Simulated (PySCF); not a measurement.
**Ionisation energy of Bh⁷³⁺ by level of theory**

Bh⁷³⁺ [Ar] 3d10 4s2 4p4 [4p1/2^2 4p3/2^2, M_J = 2] → Bh⁷⁴⁺ [Ar] 3d10 4s2 4p3 [4p1/2^2 4p3/2^1, M_J = 3/2], as a difference of total energies. Computed with PySCF 2.14 in an even-tempered Gaussian basis (15 s from 16 bohr⁻², ratio 2.8; 14 p from 20 bohr⁻², ratio 2.8; 9 d from 36 bohr⁻², ratio 2.8; 4 f from 84 bohr⁻², ratio 3), with the two-component X2C-1e Hamiltonian. Correlated levels: [Ne] frozen; the 70 highest virtual spinors dropped. "Screened" scales the spin-orbit matrix elements by Boettger's factors to mimic the two-electron term; Breit and QED terms are absent.

```tsv
method	ionisation energy (eV)
GHF (screened spin-orbit)	5725.1
GMP2 (screened spin-orbit)	5726.0
```

Breit and QED terms and the two-electron picture change are absent.

The labels give the starting determinants; with spin-orbit coupling the two ends relaxed to ⟨J²⟩ = 6.00, ⟨L²⟩ = 3.63, ⟨S²⟩ = 1.67 and ⟨J²⟩ = 3.75, ⟨L²⟩ = 2.90, ⟨S²⟩ = 1.70.

For comparison: 5740 ± 90 eV (theoretical estimate listed by NIST; NIST Atomic Spectra Database, ionization energies).
